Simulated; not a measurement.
Z-matrix (Å, degrees):
```
N
H 1 1.0066
B 1 1.3817 2 119.47
N 3 1.2609 1 173.88 2 97.98
H 4 0.9962 3 144.98 1 172.46
C 1 1.4579 2 115.48 3 179.21
H 6 1.0884 1 109.23 2 179.23
H 6 1.0929 7 108.06 1 121.31
H 6 1.0929 7 107.99 8 117.39
```
Charge +1, spin multiplicity 2.

Calculation: frozen-core CCSD(T)/cc-pVTZ // B3LYP-D3(BJ)/def2-TZVP run with an electronic-structure code. The geometry is that of the parent before the electron was removed.

```
Item                           Result
----------------------  -------------
HF energy               -174.16185 Ha
MP2 correlation energy    -0.62116 Ha
```

**Question.** Estimate the CCSD correlation energy, the (T) correction, the total energy and the T1 diagnostic.

**Answer.** 
- CCSD correlation energy = -0.66415 Ha
- (T) correction = -0.02891 Ha
- CCSD(T) total energy = -174.85491 Ha
- T1 diagnostic = 0.040
